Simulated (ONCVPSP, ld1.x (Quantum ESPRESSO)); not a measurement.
# Hardness and transferability of assorted potentials

Generated with ld1.x 7.5 (TM, RRKJ, ultrasoft, PAW), atompaw 4.2 or ONCVPSP 4.0.1. The cutoff is in Ry: for ld1.x and atompaw files where the sum of valence levels is converged to 10 mRy in a Bessel basis, for ONCV files where the hardest occupied wave has 1 mHa per electron of residual kinetic energy. The error is the largest all-electron minus pseudo excitation energy over each file’s own test configurations (ionisations up to +4, promotions, holes and added fractions of an electron), all of which were solved. The labels leave out finer settings (local radius, basis sizes, second energies), which also bear on the numbers. Spin-polarised tests are not counted. The rows are a selection from randomly drawn settings: files with unsolved tests, undetermined cutoffs or missed reference levels are left out.

A true bound ghost makes a file unfit for plane-wave use even where its test errors are small: the radial tests pick states by their node count and pass the ghost by.

```tsv
element	potential	cutoff (Ry)	largest error (meV)	bound ghosts
Li	ONCV, BLYP, non-relativistic, rc 0.65/0.65/0.50 (spd), local smoothed, core correction no, reference 1s2, qcut 14.5/15.3/17.2, projectors 2/2/1	174	+145	none
Cu	ONCV, LDA (Perdew-Wang 92), scalar-relativistic, rc 1.15/0.85/0.80 (spd), local smoothed, core correction yes, reference 3s2 3p6 3d9 4s2, qcut 11.2/14.2/20.3, projectors 2/2/2	299	+4.2	none
Sr	ONCV, Wu-Cohen, scalar-relativistic, rc 2.05/2.50/2.05 (spd), local d, core correction yes, reference 4s2 4p6 5s2, qcut 5.5/4.6/4.8, projectors 2/2/0	22	-2.9	none
Sn	ONCV, LDA (Perdew-Zunger), fully relativistic, rc 1.50/1.30/1.50 (spd), local smoothed, core correction yes, reference 4s2 4p6 4d10 5s1 5p3, qcut 8.3/12.6/9, projectors 2/2/1	97	+13	none
Hg	TM, LDA (PZ), scalar-relativistic, rc 1.85/1.60/1.65 (spd), local d, core correction no, reference 5p6 5d10 6s2 6p0	55	-153	s
Po	TM, PBE, fully relativistic, rc 1.45/1.95/1.58 (spd), local smoothed, core correction no, reference 5d10 6s2 6p3	70	+42	s, p3/2
```

Task: Fill in the row for Cd: ONCV, PBEsol, scalar-relativistic, rc 1.40/1.65/1.65 (spd), local smoothed, core correction yes, reference 4s2 4p6 4d10 5s1.5 5p0.5, qcut 7.9/8.6/9.5, projectors 2/3/2.

Result: cutoff 63 Ry, largest error -5.8 meV, bound ghosts: none.

Task: Fill in the row for Ac: ONCV, Wu-Cohen, scalar-relativistic, rc 3.05/2.30/4.00/3.10 (spdf), local smoothed, core correction no, reference 6s2 6p6 6d1 7s1, qcut 3.3/3/3.5/3.7, projectors 2/2/2/2.

Result: cutoff 41 Ry, largest error -7.6 meV, bound ghosts: none.

Task: Fill in the row for O: RRKJ, revPBE, scalar-relativistic, rc 0.85/1.75 (sp), local smoothed, core correction no, reference 2s1.75 2p4.25.

Result: cutoff 120 Ry, largest error +1883 meV, bound ghosts: s.

Timing: 9 timed runs behind this needed 3.4 to 8.1 s of wall time each (median 4.9 s), on one thread (processor not recorded).
